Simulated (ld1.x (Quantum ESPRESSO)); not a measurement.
Building the ultrasoft potential for einsteinium (BLYP, non-relativistic).

ld1.x (Quantum ESPRESSO) 7.5 input, shortened:

```
&input
   title='Es', zed=99., rel=0, dft='BLYP', iswitch=3,
   config='[Rn] 5f10 6d0 7s0 7p0'
 /
 &inputp
   pseudotype=3, tm=.true., lloc=-2, rcloc=1.25,
   nlcc=.true.
 /
8
6S  1  0   2.00   0.00  1.90  2.55  0.0
7S  2  0   0.00   0.00  1.90  2.55  0.0
6P  2  1   6.00   0.00  0.70  0.80  0.0
7P  3  1   0.00   0.00  0.70  0.80  0.0
6D  3  2   0.00   0.00  2.50  2.80  0.0
6D  3  2   0.00  -1.30  2.50  2.80  0.0
5F  4  3  10.00   0.00  1.50  1.60  0.0
5F  4  3   0.00  -2.45  1.50  1.60  0.0
 &test
   configts(1)='5f10 6s2 6p6 6d0 7s0 7p0'
 /
```

All-electron outer shells of the reference configuration (BLYP, non-relativistic, ld1.x):

```tsv
shell	level (eV)	outermost node (bohr)	outermost maximum (bohr)
5p	-270.52	0.39	0.66
5d	-165.47	0.38	0.69
6s	-65.06	0.79	1.37
6p	-48.39	0.82	1.50
5f	-41.72	0.37	0.80
6d	-24.62	0.92	1.92
7s	-20.91	1.77	3.17
7p	-16.71	1.98	3.60
```

Question: Is a potential produced?

Answer: No. ld1.x (Quantum ESPRESSO) 7.5 stopped with "find_q: problem finding q": no Bessel wave vectors were found that match the logarithmic derivative at the chosen radius. The 6p radius of 0.70 bohr lies inside the outermost node of the all-electron wave at 0.82 bohr.

Cost: the calculation behind this lasted 0.73 s of wall time on one thread (processor not recorded).
